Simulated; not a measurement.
The numbers below are computed, except where a source is named.
Ionisation ladder of plutonium, from Pu66+ to Pu87+. Each ion is in the ground configuration listed by NIST, and IE = E(next ion) - E(this ion). Level of theory: Dirac Kohn-Sham, PBE, spin-unpolarised, spherical densities, point nucleus; open shells are shared between the two j in proportion to 2j + 1 (a radial shooting solver on a logarithmic mesh with Libxc functionals).

| species | configuration | E (hartree) | IE, Delta-SCF (eV) | -e(HOMO) (eV) | HOMO | <r> HOMO (bohr) | IE, NIST (eV) | kind | error (eV) |
|---|---|---|---|---|---|---|---|---|---|
| Pu66+ | [Ar] 3d10 | -25727.5174 | 7915.2 | 7741.0 | 3d5/2 | 0.132 | 7830 | theory | +85.2 |
| Pu67+ | [Ar] 3d9 | -25436.6392 | 8093.5 | 7917.2 | 3d5/2 | 0.131 | 7990 | theory | +103.5 |
| Pu68+ | [Ar] 3d8 | -25139.2103 | 8273.2 | 8095.0 | 3d5/2 | 0.130 | 8170 | theory | +103.2 |
| Pu69+ | [Ar] 3d7 | -24835.1768 | 8454.3 | 8274.1 | 3d5/2 | 0.130 | 8360 | theory | +94.3 |
| Pu70+ | [Ar] 3d6 | -24524.4855 | 8636.9 | 8454.7 | 3d5/2 | 0.129 | 8540 | theory | +96.9 |
| Pu71+ | [Ar] 3d5 | -24207.0842 | 8820.9 | 8636.7 | 3d5/2 | 0.128 | 8710 | theory | +110.9 |
| Pu72+ | [Ar] 3d4 | -23882.9215 | 9006.3 | 8820.0 | 3d5/2 | 0.127 | 9130 | theory | -123.7 |
| Pu73+ | [Ar] 3d3 | -23551.9474 | 9192.9 | 9004.7 | 3d5/2 | 0.127 | 9310 | theory | -117.1 |
| Pu74+ | [Ar] 3d2 | -23214.1131 | 9380.9 | 9190.7 | 3d5/2 | 0.126 | 9520 | theory | -139.1 |
| Pu75+ | [Ar] 3d1 | -22869.3719 | 9570.1 | 9377.8 | 3d5/2 | 0.125 | 9700 | theory | -129.9 |
| Pu76+ | [Ar] | -22517.6790 | 10635.1 | 10164.8 | 3p3/2 | 0.141 | 10230 | theory | +405.1 |
| Pu77+ | [Ne] 3s2 3p5 | -22126.8473 | 10806.9 | 10333.1 | 3p3/2 | 0.141 | 10390 | theory | +416.9 |
| Pu78+ | [Ne] 3s2 3p4 | -21729.6994 | 10979.2 | 10501.7 | 3p3/2 | 0.140 | 10570 | theory | +409.2 |
| Pu79+ | [Ne] 3s2 3p3 | -21326.2208 | 11151.7 | 10670.7 | 3p3/2 | 0.139 | 10730 | theory | +421.7 |
| Pu80+ | [Ne] 3s2 3p2 | -20916.4037 | 11324.1 | 10839.7 | 3p3/2 | 0.139 | 12060 | theory | -735.9 |
| Pu81+ | [Ne] 3s2 3p1 | -20500.2494 | 11496.2 | 11008.5 | 3p3/2 | 0.138 | 12260 | theory | -763.8 |
| Pu82+ | [Ne] 3s2 | -20077.7728 | 12719.4 | 12634.2 | 3s1/2 | 0.132 | 12660 | theory | +59.4 |
| Pu83+ | [Ne] 3s1 | -19610.3417 | 12890.4 | 12804.7 | 3s1/2 | 0.132 | 12840 | theory | +50.4 |
| Pu84+ | [Ne] | -19136.6294 | 28032 | 26328 | 2p3/2 | 0.0535 | 26480 | theory | +1552.2 |
| Pu85+ | [He] 2s2 2p5 | -18106.4648 | 28504 | 26782 | 2p3/2 | 0.0533 | 26920 | theory | +1583.7 |
| Pu86+ | [He] 2s2 2p4 | -17058.9747 | 28977 | 27238 | 2p3/2 | 0.0530 | 27400 | theory | +1576.9 |
| Pu87+ | [He] 2s2 2p3 | -15994.0927 | 29451 | 27695 | 2p3/2 | 0.0527 | 27840 | theory | +1611.4 |

Reference values: NIST Atomic Spectra Database (exp. = measured, semi-emp. = semi-empirical, theory = theoretical value adopted there). The ionisation energy per charge of the ion left behind rises most, in proportion, at Pu84+ ([Ne]), from 153.46 to 329.79 eV. Spin polarisation and multiplet splitting are left out, so open shells lie too high by an amount that depends on their filling. Sharing an open shell by 2j + 1 raises it above the true ground level by a part of the spin-orbit splitting, which enters the differences from NIST.

Beside tabulated values, note that spin-unpolarised runs miss the spin-polarisation part of the exchange energy of open shells.

Timing: 23 timed runs behind this needed 0.05 to 0.12 s of wall time each (median 0.1 s), on one thread (processor not recorded).
